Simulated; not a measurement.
Basis sets compared for Cu(NH3)(CN) (CH3CuN2). Total charge 0; singlet. Geometry r2SCAN-D4/def2-SVP. The program on 4 threads of Arm Neoverse V2 on a shared host; times are rough, and most runs start from earlier orbitals.

```xyz
7

Cu   -0.417    0.410    0.046
N     0.962   -0.945   -0.106
H     1.286   -1.063   -1.070
H     0.639   -1.865    0.207
H     1.790   -0.721    0.454
C    -1.713    1.683    0.189
N    -2.546    2.501    0.280
```

Binding counts from free atoms (Cu doublet, N quartet, H doublet, C triplet) in the same basis, without a counterpoise term.

```tsv
level	functions	energy (Eh)	HOMO (eV)	LUMO (eV)	binding per atom (eV)	wall time
PBE-D4/def2-SVP	88	-1789.1954	-5.37	-1.45	4.04	0.75 s
PBE-D4/def2-TZVP (with forces)	156	-1789.6253	-5.80	-1.84	3.97	1.4 s
r2SCAN-D4/def2-TZVP	156	-1789.9448	-5.87	-1.21	3.82	2.2 s
PBE0-D4/def2-SVP	88	-1789.2007	-6.80	-0.65	3.86	0.85 s
PBE0-D4/def2-TZVP	156	-1789.6178	-7.17	-1.04	3.80	1.4 s
```

Estimate the rows for PBE-D4/def2-TZVPD, r2SCAN-D4/def2-TZVPD, PBE0-D4/def2-TZVPD.


```
               level  functions  energy (Eh)  HOMO (eV)  LUMO (eV)  binding per atom (eV)  wall time
   PBE-D4/def2-TZVPD        186   -1789.6270      -5.85      -2.08                   3.98      1.5 s
r2SCAN-D4/def2-TZVPD        186   -1789.9459      -5.90      -1.45                   3.82      2.9 s
  PBE0-D4/def2-TZVPD        186   -1789.6191      -7.21      -1.36                   3.80      1.9 s
```
